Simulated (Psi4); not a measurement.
Intended: HOSi (SMILES O=[SiH]), doublet, geometry from GFN2-xTB, MP2/def2-SV(P) (Psi4 1.11).

The Psi4 input:
```
memory 2 GB

molecule {
0 2
O 
Si 1 1.509347
H  2 1.459415 1 127.245508
}

set basis def2-sv(p)

energy('mp2')
print_variables()
```

The log (banner, timings and long lists left out):

```
  Density threshold  = 1.00e-08
  Integral threshold = 1.00e-12

  ==> Primary Basis <==

  Basis Set: DEF2-SV(P)
    Blend: DEF2-SV(P)
    Number of shells: 16
    Number of basis functions: 34
    Number of Cartesian functions: 36
    Spherical Harmonics?: true
    Max angular momentum: 2

Traceback (most recent call last):
  File "psi4", line 375, in <module>
  File "<string>", line 23, in <module>
  File "site-packages/psi4/driver/driver.py", line 533, in energy
  File "site-packages/psi4/driver/procrouting/proc.py", line 167, in select_mp2
  File "site-packages/psi4/driver/procrouting/proc.py", line 4366, in run_dfmp2
  File "site-packages/psi4/driver/procrouting/proc.py", line 1939, in scf_helper
  File "site-packages/psi4/driver/procrouting/proc.py", line 1438, in scf_wavefunction_factory

RuntimeError:
Fatal Error: RHF: RHF reference is only for singlets.
The most recent 5 function calls were:

psi::PsiException::PsiException(std::__cxx11::basic_string<char, std::char_traits<char>, std::allocator<char> >, char const*, int)

Printing out the relevant lines from the Psithon --> Python processed input file:
    Si 1 1.509347
    H  2 1.459415 1 127.245508
    """)
    core.IO.set_default_namespace("")
    core.set_global_option("BASIS", "def2-sv(p)")
--> energy('mp2')
    print_variables()

!----------------------------------------------------------------------------------!
!                                                                                  !
! Fatal Error: RHF: RHF reference is only for singlets.                            !
! The most recent 5 function calls were:                                           !
! psi::PsiException::PsiException(std::__cxx11::basic_string<char,                 !
!     std::char_traits<char>, std::allocator<char> >, char const*, int)            !
!                                                                                  !
!----------------------------------------------------------------------------------!
```

**Question.** Why isn't this the intended calculation, and what should change?

**Answer.** The reference was left at its restricted default for an open shell. The program stops before any SCF cycle: `Fatal Error: RHF: RHF reference is only for singlets.`. Mend: set reference uhf.
```diff
 set basis def2-sv(p)
+set reference uhf
```
The mended run converges to -364.43169 Eh.
